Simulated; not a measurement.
A set of 12 reactions (ligand exchange), with CCSD(T)/CBS values in kJ/mol:

| reaction | ΔE |
| --- | --- |
| `C[BH][AlH][OH]` + H₂Se → `[OH][AlH][BH][SeH]` + CH₄ | -119.5 |
| `F[Si](F)(F)BCl` + NH₃ → `NBCl` + `F[SiH](F)F` | -164.8 |
| `C#[C][AlH][NH2]` + CH₃NH₂ → `C[NH][AlH][NH2]` + `C#C` | -19.6 |
| `CO[SiH2]B(O)F` + `F[SiH](F)S` → `CO[SiH2]S[SiH](F)F` + `OBF` | -96.8 |
| `C[BH][AlH][OH]` + H–F → `C[BH][AlH][F]` + H₂O | -50.5 |
| `C[CH]([SiH3])[GeH3]` + `NC(O)(O)F` → `OC(O)(F)N[SiH3]` + `C[CH2][GeH3]` | -41.8 |
| `C[CH2][Zn][Cl]` + `CCO` → `CC[O][Zn][Cl]` + `CC` | -48.9 |
| `CO[Si](O)(F)F` + NH₃ → `N[Si](O)(F)F` + CH₃OH | 44.2 |
| `C=C[SiH2][SiH2]Cl` + NH₃ → `N[SiH2][SiH2]Cl` + `C=C` | -38.3 |
| `C[NH][GaH][CH3]` + `SS` → `[CH3][GaH][S]S` + CH₃NH₂ | -45.4 |
| `C[N]([GeH3])[SiH2]F` + `C[SiH2]N` → `C[SiH2]N[SiH2]F` + `C[NH][GeH3]` | 0.7 |
| `F[CH2][SnH2][SH]` + H–F → `[F][SnH2][SH]` + `CF` | -90.6 |

Gas-phase electronic energies from the program, PBE0-D4/def2-TZVP geometries. CCSD(T)/CBS adds triple-zeta CCSD(T) − MP2 to the extrapolated MP2 energy (def2 sets, frozen cores). This one scheme is used for every species. DFT in def2-TZVPP. B3LYP here is the variant with VWN-RPA as its local correlation; programs differ in this. Elements past krypton have def2 core potentials. For Ga, Ge, Se, Sn outer-core shells are correlated without core-valence functions, which leaves a few kJ/mol of doubt a bond. Scalar relativity is left out up to krypton. One conformer a species, not always the lowest.

Give the mean, mean absolute and largest difference (level minus CCSD(T)/CBS, kJ/mol) for: PBE-D4, r2SCAN-D4, PBE0-D4, ωB97M-V, B2PLYP, PBE, B3LYP, HF/def2-TZVPP, SCS-MP2/def2-TZVPP, CCSD/def2-TZVPP, CCSD(T)/def2-TZVPP, MP2/def2-QZVPP, MP2/CBS(def2), CCSD/CBS(def2). (Best estimate.)

Computed: 
| level | mean | mean absolute | largest |
| --- | --- | --- | --- |
| PBE-D4 | 2.8 | 5.2 | 11.8 |
| r2SCAN-D4 | -1.1 | 2.5 | -10.2 |
| PBE0-D4 | 1.6 | 4.0 | 10.1 |
| ωB97M-V | -0.3 | 3.0 | 8.9 |
| B2PLYP | -1.7 | 3.4 | -11.4 |
| PBE | 2.5 | 5.8 | 17.8 |
| B3LYP | -1.4 | 6.1 | -16.3 |
| HF/def2-TZVPP | -5.9 | 11.3 | -27.8 |
| SCS-MP2/def2-TZVPP | -1.1 | 2.6 | -8.1 |
| CCSD/def2-TZVPP | 0.8 | 2.1 | 6.1 |
| CCSD(T)/def2-TZVPP | 1.3 | 1.6 | 3.9 |
| MP2/def2-QZVPP | -1.6 | 2.7 | -9.9 |
| MP2/CBS(def2) | -1.9 | 3.0 | -11.5 |
| CCSD/CBS(def2) | -0.6 | 1.7 | 5.8 |

The largest T1 diagnostic in the set is 0.015, for `CC[O][Zn][Cl]` (customary mark 0.02).

CCSD(T)/CBS is a level of theory with its own doubt, and the functionals carry their triple-zeta basis error, so these figures describe this set and don't rank the functionals.

Wall times of runs on species here (2 to 14 atoms): PBE-D4/def2-TZVPP single point (43 runs), 0.2 to 7 s each on 2 to 4 threads, plus one NVIDIA H100 GPU for 3 of the runs; B97M-V/def2-TZVPP single point (37 runs), 0.45 to 25 s each on 2 to 4 threads, plus one NVIDIA H100 GPU for one of the runs; MP2/def2-QZVPP single point (27 runs), 4 to 35 s each on 2 to 4 threads, plus one NVIDIA H100 GPU for 3 of the runs; PBE0-D4/def2-TZVP vibrational analysis (37 runs), 0.8 s to 3.5 min each on 2 to 4 threads, plus one NVIDIA H100 GPU for one of the runs. They ran on various AMD EPYC and Arm Neoverse processors (where recorded). Some hosts and some GPUs were shared, so the times are rough. The program was a development build.
